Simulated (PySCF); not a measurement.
Unrelated species, one level of theory. Computed with TDDFT CAM-B3LYP/def2-SVPD, vertical, gas phase, core orbitals frozen in the response in PySCF. Geometries: GFN2-xTB; one conformer of each isolated species. Triplets are in the Tamm–Dancoff approximation. 'Strongest' means the level of largest summed f among the lowest 8 singlets; it needn't be the same kind of state in each.

Question: Rank by computed lowest singlet excitation energy, lowest first.
A. `CNCC` (C3H9N)
B. `C[Si@@H]1CC=CSC1` (C5H10SSi)
C. `C/C=C\C=C/S[SiH3]` (C5H10SSi)
D. `CCCN` (C3H9N)
E. `C[C@H]([SiH3])[SiH2]F` (C2H9FSi2)
F. `CCC#C[SiH2]SC` (C5H10SSi)
G. `O=C=C(Cl)/C=C/[SiH3]` (C4H5ClOSi)

Answer: G (2.69 eV), C (4.87 eV), B (5.21 eV), F (5.47 eV), A (6.03 eV), D (6.31 eV), E (7.24 eV).

```json
{"SMILES": "O=C=C(Cl)/C=C/[SiH3]", "S1 (eV)": "2.69", "f (S1)": "0.000", "α (au)": "98.0", "strongest (eV)": "5.56", "first f ≥ 0.01 (nm)": "223", "f (strongest)": "0.60", "S1 mainly": "H→L (94%)"}
{"SMILES": "C/C=C\\C=C/S[SiH3]", "S1 (eV)": "4.87", "f (S1)": "0.693", "α (au)": "122.1", "strongest (eV)": "4.87", "first f ≥ 0.01 (nm)": "255", "f (strongest)": "0.69", "S1 mainly": "H→L (97%)"}
{"SMILES": "C[Si@@H]1CC=CSC1", "S1 (eV)": "5.21", "f (S1)": "0.047", "α (au)": "102.0", "strongest (eV)": "5.77", "first f ≥ 0.01 (nm)": "238", "f (strongest)": "0.11", "S1 mainly": "H→L (67%)"}
{"SMILES": "CCC#C[SiH2]SC", "S1 (eV)": "5.47", "f (S1)": "0.019", "α (au)": "107.7", "strongest (eV)": "5.47", "first f ≥ 0.01 (nm)": "227", "f (strongest)": "0.02", "S1 mainly": "H→L (68%)"}
{"SMILES": "CCNC", "S1 (eV)": "6.03", "f (S1)": "0.002", "α (au)": "48.8", "strongest (eV)": "7.79", "first f ≥ 0.01 (nm)": "178", "f (strongest)": "0.08", "S1 mainly": "H→L (86%)"}
{"SMILES": "CCCN", "S1 (eV)": "6.31", "f (S1)": "0.012", "α (au)": "48.3", "strongest (eV)": "8.24", "first f ≥ 0.01 (nm)": "196", "f (strongest)": "0.07", "S1 mainly": "H→L (61%)"}
{"SMILES": "C[C@H]([SiH3])[SiH2]F", "S1 (eV)": "7.24", "f (S1)": "0.004", "α (au)": "76.3", "strongest (eV)": "8.66", "first f ≥ 0.01 (nm)": "160", "f (strongest)": "0.25", "S1 mainly": "H→L (91%)"}
```

H and L stand for HOMO and LUMO.

Mean S1 by what the SMILES shows (count): single bonds only 6.53 eV (3); a double or triple bond but no aromatic ring 4.56 eV (4).

- `O=C=C(Cl)/C=C/[SiH3]`: Löwdin shares by element: HOMO carbon 56% or more, oxygen 14% (atoms not listed hold the other 30%); LUMO carbon 47% or more, oxygen 28%, chlorine 20%.
- `C/C=C\C=C/S[SiH3]`: Löwdin shares by element: HOMO carbon 49% or more, sulfur 28% (atoms not listed hold the other 23%); LUMO carbon 72% or more (atoms not listed hold the other 28%).
- `C[Si@@H]1CC=CSC1`: Löwdin shares by element: HOMO sulfur 45%, carbon 42% or more; LUMO sulfur 18%, carbon 18% or more, silicon 14% (atoms not listed hold the other 50%).
- `CCC#C[SiH2]SC`: Löwdin shares by element: HOMO sulfur 72%, carbon 10% or more, silicon 7%; LUMO carbon 30% or more, silicon 22%, sulfur 16% (atoms not listed hold the other 31%).
- `CCNC`: Löwdin shares by element: HOMO nitrogen 60%, carbon 20% or more, hydrogen 5% or more; LUMO carbon 49%, hydrogen 9% or more (atoms not listed hold the other 42%).
- `CCCN`: Löwdin shares by element: HOMO nitrogen 63%, carbon 14% or more, hydrogen 13% or more; LUMO carbon 44%, hydrogen 9% or more (atoms not listed hold the other 47%).
- `C[C@H]([SiH3])[SiH2]F`: Löwdin shares by element: HOMO carbon 45%, silicon 27% (atoms not listed hold the other 28%); LUMO silicon 47%, hydrogen 20% or more (atoms not listed hold the other 33%).

Run times: 7 timed runs behind this (TDDFT CAM-B3LYP/def2-SVPD; inputs of 12 to 17 atoms) took 11 s to 2.1 min of wall time each (median 49 s), on one thread of various AMD EPYC, Arm Neoverse and Intel Xeon processors (where recorded). Some hosts were shared with other jobs.
